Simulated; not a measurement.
Program: an electronic-structure code.

Input file:

```yaml
crystal:
  periodic: [false, false, false]
  atoms:
    - { symbol: C, position_ang: [-0.458546, 1.146959, -0.155937] }
    - { symbol: O, position_ang: [-0.518574, -0.110798, 0.445916] }
    - { symbol: Sb, position_ang: [0.417708, -1.636612, -0.45842] }
    - { symbol: H, position_ang: [-0.740497, 1.142217, -1.229307] }
    - { symbol: H, position_ang: [0.542662, 1.61884, -0.079642] }
    - { symbol: H, position_ang: [-1.171281, 1.810643, 0.363066] }
    - { symbol: H, position_ang: [1.981568, -1.335121, 0.219783] }
    - { symbol: H, position_ang: [0.039059, -2.693229, 0.838742] }
basis:
  gaussian: { orbitals: def2-SVP }
hamiltonian:
  xc: pbe0
neb:
  order_check: false
  images: 4
  f_tol: 0.05
  max_iterations: 8
  initial_path: idpp
  climbing: false
  final_atoms:
    - { symbol: C, position_ang: [-0.48288265, 1.11425066, -0.27859504] }
    - { symbol: O, position_ang: [-0.64837412, -0.25394954, -0.0584376] }
    - { symbol: Sb, position_ang: [0.95086425, -1.4450115, -0.27427737] }
    - { symbol: H, position_ang: [-1.48179351, 1.58199274, -0.30580574] }
    - { symbol: H, position_ang: [0.01585056, 1.35507275, -1.24040259] }
    - { symbol: H, position_ang: [0.09219543, 1.61661246, 0.52664938] }
    - { symbol: H, position_ang: [1.58222944, -1.21146868, 1.31995682] }
    - { symbol: H, position_ang: [0.06400958, -2.81459989, 0.25511314] }
  optimiser: cg
```

Run as:

```bash
$ dft run input.yaml --threads 1 --pin off --max-ram 2048MiB --backend cpu --events-out ev --progress --plain --runs-dir out
```

Q: What does the program answer?

A: The input was rejected before any iteration.

```
Error: YAML parse error: error: line 32 column 14: unknown variant `cg`, expected one of quadratic_models, fire, lbfgs
  --> <input>:32:14
   |
30 |     - { symbol: H, position_ang: [1.58222944, -1.21146868, 1.31995682] }
31 |     - { symbol: H, position_ang: [0.06400958, -2.81459989, 0.25511314] }
32 |   optimiser: cg
   |              ^ unknown variant `cg`, expected one of quadratic_models, fire, lbfgs
```

The PBE0/def2-SVP path search behind this (8 atoms in its input) lasted 0.01 s of wall time on one thread of Intel Xeon Platinum 8375C (Ice Lake). The host was shared, and the program was a development build.
